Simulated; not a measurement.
`PBS` + `[SiH3]C[O][SbH2]` → `P[O][SbH2]` + `[SiH3]CBS`  (redistribution)

Gas-phase electronic energies from the program, PBE0-D4/def2-TZVP geometries. CBS: MP2 limit from def2 TZ/QZ plus the TZ coupled-cluster correction, frozen cores. Functionals use def2-TZVPP. Elements past krypton have def2 core potentials. For Sb outer-core shells are correlated without core-valence functions, which leaves a few kJ/mol of doubt a bond. Each species was taken in one conformer, which may not be the lowest.

```tsv
level	ΔE (eV)
B97M-V	-1.00
MP2/def2-TZVPP	-1.10
```

Q: What does CCSD(T)/CBS give? (Estimate.)

A: the program gave: -1.05 eV. The listed levels differ from it by 0.05, -0.05 eV.

Largest T1 diagnostic among the species: 0.016.

From PBE to PBE0 (25 % exact exchange), in def2-TZVPP and without D4, ΔE moves by −0.08 eV. At CCSD(T), def2-SVP lies +0.25 eV from the extrapolated value and def2-TZVPP +0.03 eV. In def2-TZVPP, CCSD(T) changes the Hartree–Fock value by +0.16 eV (the triples alone add +0.03 eV) and MP2 changes it by +0.08 eV.

CCSD(T)/CBS has its own doubt, a few kJ/mol and more with outer-core shells, so smaller differences from it don't rank the levels.

Wall-clock times of runs on species here (7 to 11 atoms): CCSD(T)/def2-SVP single point (4 runs), 2.5 to 6 s each; CCSD(T)/def2-TZVPP single point (4 runs), 33 s to 7.6 min each. They ran on 2 to 4 threads of various AMD EPYC, Arm Neoverse and Intel Xeon processors (where recorded). Some hosts were shared, and the program was a development build.
